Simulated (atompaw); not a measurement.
## Logarithmic derivatives: Bk (Z = 97), PAW (atompaw)

* Element: Bk
* Generator: atompaw 4.2.0.5
* Type: PAW
* Functional: LDA (PW92)
* Relativity: non-relativistic
* Frozen core: [Xe] 4f14 5d10
* Valence charge: 19
* Reference configuration: 5f9 6s2 6p6 6d1 7s1 7p0
* Partial waves: 6s (bound): rc 2.85 bohr; 7s (bound): rc 2.90 bohr; 6p (bound): rc 2.90 bohr; 7p (bound, empty): rc 3.00 bohr; 6d (bound): rc 3.00 bohr; 6d channel at 1.1 Ry: rc 3.00 bohr; 5f (bound): rc 1.65 bohr; 5f channel at 3 Ry: rc 1.65 bohr
* Local potential: bessel scheme, radius 2.85 bohr
* Core correction: smooth core density matched at 2.80 bohr
* Augmentation charge: sinc compensation charge, radius 2.45 bohr; PAW radius 3.00 bohr; waves and projectors: custom polynom2 7 10 vanderbiltortho

The phase is arctan(r·u′/u) with u = r·R(r), unwrapped; energies in Ry, scanned from -5 to 5 Ry. A pole is an energy at which the radial function vanishes at the test radius. The pseudo phase is shifted by a multiple of π to meet the all-electron one at the reference energy, and phase errors are pseudo minus all-electron; the curves can meet again beyond the range given. Levels narrower than the energy grid can be missing from the lists of poles.

```
channel  radius (bohr)  reference energy (Ry)  poles, all-electron  poles, pseudo  unbroken range about the reference energy with phases within 0.05 rad  phase error 1 Ry above the reference energy (rad)
      s           3.01                  -0.21          -2.51, 3.26    -2.52, 2.64                                                              below 0.6                                             -0.052
      p           3.01                  -0.08          -1.28, 4.32    -1.28, 1.87                                                              below 0.7                                             -0.226
      d           3.01                  -0.12                 0.80           0.80                                                              below 2.8                                             +0.000
      f           3.01                  -0.71          -0.67, 3.60    -0.67, 3.62                                                              below 1.0                                             +0.013
```

Phases in the d channel:

```csv
E (Ry),all-electron,pseudo
-5.00,1.419,1.420
-4.52,1.410,1.411
-4.04,1.400,1.401
-3.56,1.388,1.389
-3.08,1.372,1.373
-2.60,1.352,1.353
-2.12,1.323,1.324
-1.64,1.278,1.280
-1.16,1.197,1.198
-0.68,0.986,0.987
-0.20,-0.147,-0.147
0.28,-1.329,-1.329
0.76,-1.559,-1.559
1.24,-1.666,-1.666
1.72,-1.755,-1.754
2.20,-1.872,-1.867
2.68,-2.107,-2.080
3.16,-2.896,-2.706
3.64,-4.051,-3.867
4.12,-4.402,-4.316
4.60,-4.535,-4.478
```

The atompaw run behind this needed 1.1 s on one thread (processor not recorded).
